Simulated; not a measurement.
Program: an electronic-structure code. Geometries: PBE0-D4/def2-TZVP. ΔE: electronic, gas phase. CCSD(T)/CBS is the MP2 limit (def2-TZVPP, def2-QZVPP) plus CCSD(T) − MP2 in def2-TZVPP, frozen cores. This one scheme is used for every species. Functionals use def2-TZVPP. B3LYP here is the variant with VWN-RPA as its local correlation; programs differ in this. HSE06 is defined as in plane-wave codes. def2 core potentials past Kr. For In outer-core shells are correlated without core-valence functions, which leaves a few kJ/mol of doubt a bond. One conformer a species, not always the lowest.

Consider the formal exchange of groups at the In–C bond: `[CH3][In]([NH2])[OH]` + `O=CO` → `[NH2][In]([OH])[C](=O)O` + CH₄.

```
             level  ΔE (kcal/mol)  difference from CCSD(T)/CBS
       LDA (SPW92)           -2.0                         -1.7
           BLYP-D4           -3.9                         -3.6
         r2SCAN-D4           -2.3                         -2.0
            B97M-V           -2.7                         -2.4
          B3LYP-D4           -2.3                         -2.0
        r2SCANh-D4           -1.7                         -1.4
        r2SCAN0-D4           -0.8                         -0.5
          HSE06-D4           -1.3                         -1.0
          BHLYP-D4           -0.9                         -0.6
      CAM-B3LYP-D4           -1.5                         -1.2
           ωB97X-V           -1.1                         -0.8
           ωB97M-V           -1.1                         -0.8
            B2PLYP           -1.3                         -1.0
          PBE-QIDH            0.0                          0.3
               PBE           -2.6                         -2.3
            revPBE           -2.8                         -2.5
              BLYP           -3.4                         -3.1
            r2SCAN           -2.2                         -1.9
              PBE0           -1.0                         -0.7
             B3LYP           -1.9                         -1.6
           r2SCANh           -1.6                         -1.3
           r2SCAN0           -0.7                         -0.4
             HSE06           -1.0                         -0.7
             BHLYP           -0.4                         -0.1
         CAM-B3LYP           -1.2                         -0.9
           LC-ωPBE           -0.4                         -0.1
RPA@PBE/def2-TZVPP           -0.8                         -0.5
       HF/def2-SVP            1.0                          1.3
      MP2/def2-SVP           -1.6                         -1.3
     CCSD/def2-SVP           -1.2                         -0.9
  CCSD(T)/def2-SVP           -1.9                         -1.6
    MP2/def2-TZVPP            0.2                          0.5
SCS-MP2/def2-TZVPP            0.1                          0.4
   CCSD/def2-TZVPP            0.1                          0.4
CCSD(T)/def2-TZVPP           -0.5                         -0.2
     HF/def2-QZVPP            1.0                          1.3
    MP2/def2-QZVPP            0.4                          0.7
      HF/CBS(def2)            1.0                          1.3
     MP2/CBS(def2)            0.4                          0.7
    CCSD/CBS(def2)            0.4                          0.7
       CCSD(T)/CBS           -0.3                            0
```

Largest T1 diagnostic among the species: 0.017.

From r2SCAN to r2SCAN0 (25 % exact exchange), in def2-TZVPP and without D4, ΔE moves by +1.5 kcal/mol. Leaving LDA and LC-ωPBE aside and taking each functional with its dispersion term where it has one, the values spread over 3.9 kcal/mol, from BLYP-D4 to PBE-QIDH. At CCSD(T), def2-SVP lies −1.5 kcal/mol from the extrapolated value and def2-TZVPP −0.2 kcal/mol.

CCSD(T)/CBS has its own doubt, a few kJ/mol and more with outer-core shells, so smaller differences from it don't rank the levels.

Wall-clock times of runs on species here (5 to 10 atoms): BLYP-D4/def2-TZVPP single point (4 runs), 0.25 to 4.2 s each on 2 to 4 threads; BHLYP-D4/def2-TZVPP single point (4 runs), 0.25 to 7 s each on 2 to 4 threads; CCSD(T)/def2-SVP single point (4 runs), 0.2 to 4.8 s each on 2 to 4 threads, plus one NVIDIA H100 GPU for one of the runs; wB97X-V/def2-TZVPP single point (4 runs), 0.75 to 14 s each on 2 to 4 threads; MP2/def2-QZVPP single point (2 runs), 9 to 11 s each on 2 to 4 threads, plus one NVIDIA H100 GPU for one of the runs; CCSD(T)/def2-QZVPP single point (2 runs), 4.8 s to 8 min each on 2 threads. They ran on various AMD EPYC and Arm Neoverse processors (where recorded). Some hosts and some GPUs were shared, so the times are rough. The program was a development build.
